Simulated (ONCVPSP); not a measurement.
# What one change does to a pseudopotential (U, ONCV)

```
Element                 : U (Z = 92)
Generator               : ONCVPSP 4.0.1
Type                    : optimised norm-conserving Vanderbilt (ONCV)
Functional              : PBE
Relativity              : scalar-relativistic
Frozen core             : [Xe] 4f14 5d10
Valence charge          : 14
Reference configuration : 5f3 6s2 6p6 6d1 7s1.75 7p0.25
Partial waves           : 6s+7s: rc 2.70 bohr, ncon 4, nbas 8, qcut 4.3 1/bohr, 3 projectors, debl 3.4 Ha; 6p+7p: rc 3.40 bohr, ncon 4, nbas 9, qcut 4 1/bohr, 2 projectors; 6d: rc 3.10 bohr, ncon 5, nbas 9, qcut 3.2 1/bohr, 2 projectors, debl 3.7 Ha; 5f: rc 1.60 bohr, ncon 3, nbas 7, qcut 10.5 1/bohr, 2 projectors, debl 2.3 Ha
Local potential         : polynomial inside 1.40 bohr (lpopt 5, dvloc0 0 Ha)
Core correction         : none
```

Change: d: debl 0.4.

Cutoffs: the cutoffs (Ha) at which the residual kinetic energy of the hardest occupied pseudo-wave falls to 1 and 0.1 mHa per electron; they do not see the model core or the augmentation charge, which bear on the density cutoff. Errors are all-electron minus pseudo energies relative to the spin-unpolarised reference configuration.

Question: How do hardness, ghosts and transferability respond?

Answer: The potential gets neither clearly harder nor softer (41 Ha and 46 Ha → 41 Ha and 46 Ha); the errors of the 4 common tests hardly move; the range in which the d phases agree widens (upper end 1.2 → 2.7); neither file shows a bound ghost.

| quantity | base | changed |
| --- | --- | --- |
| cutoff, loose | 41 Ha | 41 Ha |
| cutoff, tight | 46 Ha | 46 Ha |
| bound ghosts | none | none |
| GHOST(+) flags under 300 eV | p at 21.2 eV, s at 28.3 eV, d at 140.1 eV | p at 21.2 eV, s at 28.3 eV, d at 80.2 eV |
| error for 5f3 6s2 6p6 6d1 7s2 7p0, meV [ΔE -0.78 eV] | +0.4 | +0.4 |
| error for 5f3 6s2 6p6 6d1 7s1 7p0, meV [ΔE 5.93 eV] | -3.5 | -3.5 |
| error for 5f3 6s2 6p6 6d1 7s0 7p0, meV [ΔE 17.98 eV] | -9.1 | -9.3 |
| error for 5f3 6s2 6p6 6d1 7s0 7p1, meV [ΔE 9.93 eV] | -4.6 | -4.7 |
| s: phases at 2.74 bohr within 0.05 rad from the reference energy up to (Ha; the scan ends near 5) | 1.0 | 1.0 |
| p: phases at 3.46 bohr within 0.05 rad from the reference energy up to (Ha; the scan ends near 5) | 0.7 | 0.7 |
| d: phases at 3.14 bohr within 0.05 rad from the reference energy up to (Ha; the scan ends near 5) | 1.2 | 2.7 |
| f: phases at 1.63 bohr within 0.05 rad from the reference energy up to (Ha; the scan ends near 5) | to the end of the scan | to the end of the scan |

The phases are scanned on a grid, which can step over a narrow ghost, so a range of agreement may be shorter than given.

Timing: of two timed runs behind this, the shorter took 6.3 s of wall time and the longer 6.4 s, on one thread (processor not recorded).
